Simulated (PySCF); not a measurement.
**Dipole response of Po²⁺ (polonium, charge +2)**

[Xe] 4f14 5d10 6s2 6p2, high-spin 3P determinant. All numbers are calculated (PySCF 2.14, scalar relativity through the core potential, in aug-cc-pwCVTZ-PP with ECP60MDF). Coupled (time-dependent) response in atomic units; α is the mean over directions.

```tsv
method	mean α (bohr³)	α xx, yy, zz	C₆ (like pair)	S(−4)
UHF	16.74	15.74, 17.24, 17.24	133.6	56.96
PBE	16.50	15.08, 17.21, 17.21	130.5	57.90
PBE0	16.41	15.13, 17.04, 17.04	129.9	56.03
```

S(−4) is the Cauchy moment in α(ω) = α(0) + S(−4) ω² + …

Spin-orbit coupling is absent.

α(iu) at UHF:

| u (hartree) | α(iu) (bohr³) |
| --- | --- |
| 0 | 16.74 |
| 0.0500 | 16.60 |
| 0.100 | 16.19 |
| 0.200 | 14.78 |
| 0.300 | 12.99 |
| 0.500 | 9.630 |
| 0.750 | 6.782 |
| 1.00 | 5.071 |
| 1.50 | 3.263 |
| 2.00 | 2.340 |
| 3.00 | 1.401 |
| 5.00 | 0.6612 |

A single London oscillator, α(iu) = α/(1 + u²/ω²), gives C₆ = (3/4) ω α². Matching the computed C₆ needs ω = 4 × 133.6 / (3 × 16.74²) = 0.636 hartree.

For an ion, C₆ is the dispersion term alone; charge-induced terms of lower order in 1/R come first.

The components differ because the open shell of this determinant is not spherical; for a pure term their mean is the scalar polarisability.

Energies and moments cover only the electrons outside the core potential. Spin-orbit coupling is strong in this species (close to jj coupling), so the high-spin LS determinant is a model state, not a physical level.
